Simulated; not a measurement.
All-electron atom: Nd3+ in [Xe] 4f3. Calculated with a radial shooting solver on a logarithmic mesh with Libxc functionals: scalar-relativistic Kohn-Sham, SCAN, spin-polarised, spherical densities, finite nucleus; open shells are filled with parallel spins first (spin-orbit coupling, left out, can overturn this in heavy ions); meta-GGA in the generalised Kohn-Sham scheme; Fermi nuclear charge, rms radius 4.9123 fm.

Local quantities along the radius. ELF = 1/(1 + alpha^2) is the electron localisation function; alpha = (tau - tau_W)/tau_unif compares the Pauli kinetic energy density with that of the uniform gas (summed over spins); 4 pi r^2 rho is in e/bohr. tau is taken from the large components.

| r (bohr) | ELF | alpha | 4 pi r^2 rho |
|---|---|---|---|
| 0.001982 | 0.999 | 0.02630 | 9.647 |
| 0.002644 | 0.999 | 0.02905 | 14.95 |
| 0.003526 | 0.999 | 0.03364 | 22.56 |
| 0.004703 | 0.998 | 0.04134 | 32.86 |
| 0.006273 | 0.997 | 0.05473 | 45.68 |
| 0.008367 | 0.994 | 0.07962 | 59.70 |
| 0.01116 | 0.983 | 0.1301 | 72.07 |
| 0.01488 | 0.944 | 0.2432 | 78.89 |
| 0.01985 | 0.793 | 0.5110 | 77.72 |
| 0.02648 | 0.475 | 1.051 | 71.68 |
| 0.03531 | 0.324 | 1.445 | 70.81 |
| 0.0471 | 0.480 | 1.041 | 83.49 |
| 0.06282 | 0.714 | 0.6332 | 101.3 |
| 0.08378 | 0.711 | 0.6377 | 101.6 |
| 0.1117 | 0.426 | 1.161 | 83.18 |
| 0.149 | 0.379 | 1.280 | 78.91 |
| 0.1988 | 0.688 | 0.6728 | 90.98 |
| 0.2651 | 0.714 | 0.6334 | 73.80 |
| 0.3536 | 0.254 | 1.716 | 39.48 |
| 0.4717 | 0.444 | 1.119 | 36.92 |
| 0.6291 | 0.748 | 0.5799 | 39.06 |
| 0.839 | 0.492 | 1.016 | 22.60 |
| 1.119 | 0.306 | 1.505 | 11.75 |
| 1.493 | 0.652 | 0.7298 | 8.292 |
| 1.991 | 0.719 | 0.6258 | 4.070 |
| 2.655 | 0.359 | 1.337 | 0.9484 |
| 3.541 | 0.026 | 6.179 | 0.08771 |
| 4.723 | 0.000 | 69.56 | 0.002668 |

On this mesh the ELF has minima near r = 0.035, 0.13, 0.41, 1.1 bohr, which separate the shells, and maxima near 0.073 (0.75), 0.23 (0.75), 0.63 (0.75), 1.7 (0.74).

Time and hardware: the calculation behind this needed 0.39 s (wall time) on one thread of Arm Neoverse N1. The host was shared with other jobs.
